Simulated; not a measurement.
All-electron atom: Lr3+ in [Rn] 5f14 (the NIST ground configuration).

Calculated with a radial shooting solver on a logarithmic mesh with Libxc functionals: scalar-relativistic Kohn-Sham, r2SCAN, spin-unpolarised, spherical densities, finite nucleus; meta-GGA in the generalised Kohn-Sham scheme; Fermi nuclear charge, rms radius 5.95 fm (estimated from 0.836 A^(1/3) + 0.57 fm).

Energy parts (eV):
total: -1020293.88
kinetic: 1268415.47
electron-nucleus: -2643625.96
Hartree: 370738.07
exchange-correlation: -15821.46

Orbitals (lengths in bohr, moments of r in powers of bohr; r(90%) holds 90 % of the orbital's charge):
orbital,occ.,eigenvalue (eV),r(90%),<1/r>
1s,2,-153933.9,0.0215,153.0
2s,2,-30181.19,0.0753,36.17
2p,6,-23907.16,0.0761,27.99
3s,2,-7921.042,0.183,13.15
3p,6,-6218.011,0.196,10.91
3d,10,-4990.393,0.186,9.950
4s,2,-2172.897,0.379,5.761
4p,6,-1618.148,0.420,4.896
4d,10,-1147.893,0.443,4.405
4f,14,-682.3669,0.443,4.059
5s,2,-528.8414,0.756,2.668
5p,6,-350.6198,0.867,2.251
5d,10,-186.9752,1.02,1.899
5f,14,-37.7523,1.55,1.355
6s,2,-97.9606,1.67,1.136
6p,6,-56.2382,2.13,0.8717

The highest occupied level is 5f at -37.752 eV. Summed over all electrons, <r^2> = 46.30 bohr^2, which gives a Langevin (diamagnetic) susceptibility term of -36.7 x 10^-6 cm^3/mol.

Timing: the run behind this needed 0.18 s of wall time on one thread (processor not recorded).
